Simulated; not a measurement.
Input (B3LYP-D3(BJ)/def2-TZVP):

Input:
```yaml
crystal:
  periodic: [false, false, false]
  atoms:
    - {symbol: Si, position_ang: [-0.90511689, -1.14392667, -1.11055295]}
    - {symbol: N, position_ang: [-0.12274256, -0.03483384, -0.04012617]}
    - {symbol: C, position_ang: [0.48824159, 1.17067320, -0.52249913]}
    - {symbol: H, position_ang: [0.04372125, 1.45603669, -1.47269025]}
    - {symbol: H, position_ang: [0.33136328, 1.98193206, 0.19629480]}
    - {symbol: H, position_ang: [1.57078362, 1.05216695, -0.66518360]}
    - {symbol: C, position_ang: [0.39900272, -0.45564683, 1.22861722]}
    - {symbol: H, position_ang: [0.24395637, 0.33060619, 1.97505022]}
    - {symbol: H, position_ang: [-0.11331720, -1.35583472, 1.55898228]}
    - {symbol: H, position_ang: [1.47605072, -0.66516339, 1.17932135]}
    - {symbol: H, position_ang: [-1.64083729, -0.32458178, -2.06772983]}
    - {symbol: H, position_ang: [-1.73012179, -2.00101581, -0.26588672]}
basis:
  gaussian:
    orbitals: def2-TZVP
hamiltonian:
  xc: b3lyp
  dispersion: d3bj
magnetization: {spin_polarized: true, initial_magnetization: 1}
relax: {f_tol: 0.002, max_steps: 150}
```

End of the output:

```
reference -11573.42154728 eV, -425.3153971157 hartree; 21, 20 occupied and 157, 158 virtual orbitals, 1128 factors
Total energy: -11573.85952831 eV, -425.3314926215 hartree
Atom 0 at    -0.899738    -1.155476    -1.120350 Å, force    -0.000422    -0.000389    -0.000461 eV/Å
Atom 1 at    -0.075570    -0.061103    -0.062131 Å, force     0.001224     0.000703     0.000841 eV/Å
Atom 2 at     0.505631     1.178385    -0.539478 Å, force    -0.000514    -0.000209    -0.000078 eV/Å
Atom 3 at     0.086440     1.446726    -1.508891 Å, force     0.000111     0.000061     0.000112 eV/Å
Atom 4 at     0.289745     1.993041     0.160999 Å, force     0.000088     0.000118    -0.000183 eV/Å
Atom 5 at     1.596046     1.108260    -0.643638 Å, force    -0.000047    -0.000054     0.000006 eV/Å
Atom 6 at     0.414906    -0.472734     1.238632 Å, force    -0.000459     0.000007    -0.000221 eV/Å
Atom 7 at     0.196519     0.297107     1.987359 Å, force     0.000093    -0.000189     0.000132 eV/Å
Atom 8 at    -0.069765    -1.396671     1.553152 Å, force     0.000125     0.000121     0.000069 eV/Å
Atom 9 at     1.500147    -0.637105     1.236020 Å, force    -0.000046    -0.000001    -0.000038 eV/Å
Atom 10 at    -1.705964    -0.311679    -2.051474 Å, force    -0.000065    -0.000114    -0.000050 eV/Å
Atom 11 at    -1.797415    -1.978338    -0.256605 Å, force    -0.000089    -0.000054    -0.000128 eV/Å
Dipole moment:     0.207701     0.200922     0.197163 e Å
```

It need not be the lowest isomer of its formula.
